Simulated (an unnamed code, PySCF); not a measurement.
Caution: the restricted solution is unstable towards spin-unrestricted or complex orbitals, so a lower solution exists and this singlet may not be the ground state. This singlet lies 0.08 eV above the relaxed triplet at the level B3LYP/cc-pVTZ // PBE0-D3(BJ)/def2-TZVP (unnamed code); other levels give the other order.

**C3H3Cl, SMILES `C=C[C]Cl` (singlet; the order of the spin states depends on the level; C–C–C–Cl torsion 44°) (charge 0, multiplicity 1)**

Method: PySCF with PBE0-D3(BJ)/def2-TZVP.

| Property | Result |
|---|---|
| HOMO | -6.45 eV |
| dipole moment | 2.68 D |
| HOMO–LUMO gap | 3.36 eV |
| LUMO | -3.08 eV |
| total energy | -575.9433 Ha |
| cost | roughly 24 core-seconds |

```xyz
7

C     -0.8546     0.3381    -0.0642
C      0.0548    -0.6303     0.1343
C      1.4400    -0.5152    -0.2248
Cl     2.1071     0.9871     0.2055
H     -0.5504     1.3417    -0.3389
H     -1.9174     0.1265    -0.0391
H     -0.2794    -1.6479     0.3272
```
